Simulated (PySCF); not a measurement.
Cost against size for one kind of job: GIAO PBE0/pcSseg-1 NMR shielding, non-relativistic, gas phase (PySCF 2.14.0, density-fitted response routines); work: shieldings, ring-centre shieldings, charges and field gradients. Hardware: Arm Neoverse V1, one thread, no GPU (shared host). Other jobs ran on the host; a repeat could differ by tens of per cent or more. Peak memory is the resident size of the whole Python process, interpreter and libraries included.

| species (SMILES) | atoms | electrons | basis functions | SCF cycles | wall time | peak memory |
| --- | --- | --- | --- | --- | --- | --- |
| [H]/N=C/c1ccc[s+]c1 | 14 | 64 | 173 | 14 | 23 s | 0.82 GiB |
| C#Cc1c[n+](C)cs1 | 14 | 64 | 173 | 15 | 20 s | 0.89 GiB |
| FCC1=CCCCC1 | 19 | 62 | 191 | 14 | ? | ? |
| C=C1CCC[C@H](F)C1 | 19 | 62 | 191 | 14 | 28 s | 0.86 GiB |
| C=C[C@@H]1[C@H](C)C[C@H]1F | 19 | 62 | 191 | 14 | ? | ? |

Question: Estimate the withheld figures.

Answer: `FCC1=CCCCC1`: 28 s, 0.90 GiB; `C=C[C@@H]1[C@H](C)C[C@H]1F`: 31 s, 0.86 GiB.
